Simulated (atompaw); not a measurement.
## Fr (Z = 87): one change to a PAW (atompaw) potential, before and after

atompaw 4.2.0.5 input, output lines left out:

```
Fr 87
GGA-PBE scalarrelativistic loggrid 2001 logderivrange -4 5 226
7 7 6 4 0 0
7 0 0
7 1 0
6 2 0
0 0 0
c
c
c
c
c
v
v
c
c
c
c
v
v
c
c
c
v
c
2
3.00 2.15 2.55 2.55
n
n
y
1.15
n
custom polynom2 7 10 vanderbiltortho gaussian
3 0 troulliermartins
2.95
2.85
3.00
3.00
3.00
3.00
```

All-electron outer shells of the reference configuration (PBE, scalar-relativistic, ld1.x):

```csv
shell,level (eV),outermost node (bohr),outermost maximum (bohr)
5d,-62.92,0.47,0.90
6s,-33.74,0.88,1.58
6p,-17.41,1.01,1.93
7s,-5.94,2.10,4.14
6d,-4.06,1.28,3.27
7p,-3.34,2.70,5.52
```

Change: local potential troulliermartins scheme with l = 3 at 0 Ry, radius 2.88 bohr.

Cutoffs: the cutoffs (Ry, on a coarse ladder) from which the occupation-weighted sum of valence levels, in a spherical-Bessel basis at the reference potential, stays within 10 and 1 mRy of its value at 400 Ry; they do not see the model core or the augmentation charge, which bear on the density cutoff.

Task: What does the change do?

Result: The potential gets neither clearly harder nor softer (18 Ry and 40 Ry → 18 Ry and 40 Ry); both files keep a bound ghost (s); the range in which the s phases agree narrows (upper end 4.7 → 0.6).

```csv
quantity,base,changed
"cutoff, loose",18 Ry,18 Ry
"cutoff, tight",40 Ry,40 Ry
bound ghosts,s,s
s: phases at 3.00 bohr within 0.05 rad from the reference energy up to (Ry; the scan ends near 5),4.7,0.6
p: phases at 3.00 bohr within 0.05 rad from the reference energy up to (Ry; the scan ends near 5),n/a,0.8
d: phases at 3.00 bohr within 0.05 rad from the reference energy up to (Ry; the scan ends near 5),2.8,3.0
lowest overlap eigenvalue by channel,"s 0.77, p 0.84, d 0.91","s 0.75, p 0.83, d 0.91"
```

 A true bound ghost makes a file unfit for plane-wave use even where its test errors are small: the radial tests pick states by their node count and pass the ghost by. The cutoffs see the waves, projectors and local potential, not the compensation charge or the core.

Of two timed runs behind this, the shorter took 26 s of wall time and the longer 28 s, on one thread (processor not recorded).
